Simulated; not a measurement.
Reactions of CH$_{5}$BTe, SMILES `CB[TeH]`.

Gas-phase electronic energies from the program, PBE0-D4/def2-TZVP geometries. CBS: MP2 limit from def2 TZ/QZ plus the TZ coupled-cluster correction, frozen cores. This one scheme is used for every species, atoms too. Functionals use def2-TZVPP. No spin–orbit coupling; open shells (•) take unrestricted orbitals. Spin–orbit coupling would lower the free atoms: a little for B, C; strongly for Te. def2 core potentials past Kr. Bonds to Ga, Ge, In, Te are less sure, by a few kJ/mol each and by 10 to 20 or more in all where they break to atoms, as the def2 sets lack core-valence functions. Scalar relativity is left out up to krypton. Each species was taken in one conformer, which may not be the lowest. Close contacts that the SMILES don't draw, and that count in the energies: S···B 2.15 Å in `CBCS`.

| reaction | HF/CBS(def2) (kJ/mol) | B2PLYP (kJ/mol) | CCSD/CBS(def2) (kJ/mol) | CCSD(T)/CBS(def2) (kJ/mol) |
| --- | --- | --- | --- | --- |
| `CB[TeH]` → B• + C• + 5 H• + Te• | 2018 | 2647 | 2640 | 2676 |
| `CB[TeH]` + `CNC` → `CNC[TeH]` + `BC` | 109 | 115 | 114 | 115 |
| `CB[TeH]` + `NCC(O)=S` → `NCB[TeH]` + `CC(O)=S` | 12 | 15 | 13 | 14 |
| `CB[TeH]` + `[GaH2][CH]1C[CH2][GeH2]1` → `C[B]([GaH2])[TeH]` + `C1[CH2][GeH2][CH2]1` | 12 | 11 | 12 | 12 |
| `CB[TeH]` + `NCS` → `CBSCN` + H₂Te | -37 | -42 | -34 | -35 |
| `CB[TeH]` + `NCCS` → `NC[TeH]` + `CBCS` | 88 | 65 | 69 | 65 |
| `CB[TeH]` + `[F][GeH2][SiH2]S` → `S[SiH2][TeH]` + `C[BH][GeH2][F]` | 23 | 34 | 29 | 32 |
| `CB[TeH]` + H₂ → H₂Te + `BC` | 23 | 55 | 57 | 65 |
| `CB[TeH]` + `NC[O][InH2]` → `[InH2][BH][TeH]` + `COCN` | 122 | 128 | 126 | 127 |
| `CB[TeH]` + CH₃SH → `CSB[TeH]` + CH₄ | -73 | -88 | -83 | -88 |

Largest T1 diagnostic: 0.017, for `CC(O)=S`.

Wall times of runs on species here (2 to 14 atoms): PBE0-D4/def2-TZVPP single point (26 runs), 0.05 to 6.5 s each on 2 to 4 threads, plus one NVIDIA H100 GPU for one of the runs; CCSD(T)/def2-TZVPP single point (26 runs), 0.1 s to 9.5 min each on 2 to 4 threads, plus one NVIDIA H100 GPU for 2 of the runs. They ran on various AMD EPYC, Arm Neoverse and Intel Xeon processors (where recorded). Some hosts and some GPUs were shared, so the times are rough. The program was a development build.
